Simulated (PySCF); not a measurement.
**Orbital energies and ionisation energy**

C4H12BN.
Cartesian coordinates in Å at the PBE0-D3(BJ)/def2-SVP level; atoms count from 1:
```
atom  x, y, z in Å
B1     2.2996   -0.8511    0.4066
N2     1.2268   -0.0456   -0.5167
C3     0.0073    0.3769    0.1724
C4    -0.9356   -0.7165    0.6824
C5    -2.1137    0.2014    0.2975
C6    -1.1578    0.9761   -0.6322
H7     1.7521   -1.8956    0.7381
H8     2.5376   -0.1124    1.3567
H9     3.2744   -1.0340   -0.3143
H10    0.9821   -0.6380   -1.3132
H11    1.7020    0.7698   -0.9084
H12    0.3214    1.0390    0.9926
H13   -0.8868   -1.6090    0.0384
H14   -0.8213   -1.0398    1.7252
H15   -2.4482    0.8187    1.1444
H16   -2.9960   -0.2669   -0.1606
H17   -1.2415    2.0718   -0.6860
H18   -1.1835    0.5711   -1.6576
```

Level: wB97X-D/def2-SVPD (PySCF). Frontier orbitals with their largest atomic shares (Löwdin; up to four atoms above 4 %):

| orbital | ε (eV) | main atoms |
| --- | --- | --- |
| HOMO−3 | -11.35 | C4 18 %, C3 18 %, C5 16 %, C6 15 % |
| HOMO−2 | -10.97 | N2 17 %, C6 16 %, B1 13 %, C3 13 % |
| HOMO−1 | -9.55 | ? |
| HOMO | -9.54 | ? |
| LUMO | 1.80 | B1 21 %, H11 13 %, H10 13 %, C6 11 % |
| LUMO+1 | 2.34 | C5 21 %, H16 15 %, H15 8 %, C4 7 % |
| LUMO+2 | 2.59 | H12 18 %, H10 11 %, H15 10 %, H17 10 % |

Q: What vertical ionisation energy does ΔSCF give, and how far is −ε(HOMO) from it?

A: ΔSCF: 10.15 eV (979 kJ/mol; threshold wavelength 122 nm); ⟨S²⟩ of the doublet left behind is 0.756, against 0.75 for a pure doublet. −ε(HOMO) is 9.54 eV, 0.61 eV below it. In exact Kohn–Sham theory the two would be equal; wB97X-D (range-separated hybrid) falls short of its own ΔSCF value by 6 %.

Q: On which atoms does the HOMO lie?

A: HOMO: B1 41 %, H7 24 %, H9 21 %, N2 6 %; HOMO−1: B1 41 %, H8 28 %, H9 12 %, H7 8 %. These 2 orbitals lie within 0.02 eV of one another. The HOMO−2 lies 1.43 eV lower.

Q: What total energies stand behind the ΔSCF value?

A: E(N) = -238.99419 Eh and E(N − 1) = -238.62113 Eh at the same geometry, 0.37306 Eh apart.

Q: Shift the occupied levels rigidly so that −ε(HOMO) equals the ΔSCF value. What binding energies result?

A: The shift is +0.61 eV: HOMO 10.15, HOMO−1 10.16, HOMO−2 11.58, HOMO−3 11.96 eV. A rigid shift is only a rough guide to the deeper ionisations.

Geometry: PBE0-D3(BJ)/def2-SVP, one conformer, isolated molecule.

These values come from a run that also computed excited states and ΔSCF ions. On one thread, Arm Neoverse V1, shared host, this took 1.8 min of wall time.

Note: wB97X-D ran without an empirical dispersion term, which enters the total energy and its gradient alone.
